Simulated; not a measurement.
Input (CCSD(T)/aug-cc-pV(D+d)Z):
A basis named .json is the Basis Set Exchange file of that set.

Input:
```yaml
crystal:
  periodic: [false, false, false]
  atoms:
    - {symbol: F, position_ang: [-1.18052945, -0.44662393, 0.00012778]}
    - {symbol: S, position_ang: [0.00107893, 0.50509259, -0.00997059]}
    - {symbol: F, position_ang: [1.17861135, -0.45131845, 0.01759770]}
basis:
  gaussian:
    orbitals: aug-cc-pV_D+d_Z.json
total_charge: 1
magnetization: {spin_polarized: true, initial_magnetization: 1}
correlation: {method: ccsd_t, electrons: outside_noble_gas}
```

Output:

```
Functional definition: HF
integrals: 0.10 GiB planned
729 factors; integrals over basis functions are off by at most 6.7e-4 eV
mean field: 0.24 GiB planned
mean field evaluation 1: about -16213.3658 eV, gradient 4.0e1 eV
mean field evaluation 2: about -16213.3949 eV, gradient 3.9e1 eV
mean field evaluation 4: about -16218.6931 eV, gradient 2.4e0 eV
mean field evaluation 8: about -16218.7699 eV, gradient 1.2e-1 eV
mean field evaluation 16: about -16215.9220 eV, gradient 3.0e1 eV
mean field -16218.77014608 eV, -596.0288093911 hartree, gradient 1.2e-6 eV, S^2 0.772642; 0 other end points of the search recorded, 0 dependent functions left out
7 core orbitals not correlated
reference -16218.77014608 eV, -596.0288093911 hartree; 10, 9 occupied and 61, 62 virtual orbitals, 729 factors
second order -14.37901350 eV of doubles, -0.00000000 eV of singles
coupled cluster: 0.31 GiB planned
cycle   1  -14.17949573 eV  change    2.0e-1 eV  update   1.2e-1
cycle   2  -14.62477050 eV  change   -4.5e-1 eV  update   3.9e-2
cycle   3  -14.76654090 eV  change   -1.4e-1 eV  update   2.3e-2
cycle   4  -14.76062751 eV  change    5.9e-3 eV  update   6.8e-3
cycle   5  -14.75771261 eV  change    2.9e-3 eV  update   3.2e-3
cycle   6  -14.75973610 eV  change   -2.0e-3 eV  update   9.6e-4
cycle   7  -14.75972827 eV  change    7.8e-6 eV  update   3.2e-4
cycle   8  -14.75964990 eV  change    7.8e-5 eV  update   1.2e-4
cycle   9  -14.75969193 eV  change   -4.2e-5 eV  update   4.1e-5
cycle  10  -14.75968220 eV  change    9.7e-6 eV  update   1.6e-5
perturbative correction -0.46963014 eV, -0.0172585892 hartree
Total energy: -16233.99945842 eV, -596.5884762968 hartree
```
